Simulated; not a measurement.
Values are calculated unless marked as measured or tabulated.
Species: Cl4+. Configuration: [He] 2s2 2p4 3s2 3p1 4p2 (not the ground configuration). Code: a radial shooting solver on a logarithmic mesh with Libxc functionals. Model: non-relativistic Kohn-Sham, revTPSS, spin-unpolarised, spherical densities, point nucleus; meta-GGA in the generalised Kohn-Sham scheme.

X-ray form factor f0, the Fourier transform of the density (f0(0) = 13):

| sin(theta)/lambda (1/angstrom) | f0 (electrons) |
|---|---|
| 0.05 | 12.585 |
| 0.1 | 11.571 |
| 0.15 | 10.428 |
| 0.2 | 9.479 |
| 0.25 | 8.771 |
| 0.3 | 8.204 |
| 0.4 | 7.182 |
| 0.5 | 6.270 |
| 0.6 | 5.557 |
| 0.8 | 4.516 |
| 1 | 3.637 |
| 1.25 | 2.728 |
| 1.5 | 2.103 |
| 2 | 1.495 |

Time and hardware: the calculation behind this took 0.09 s of wall time on one thread (processor not recorded).
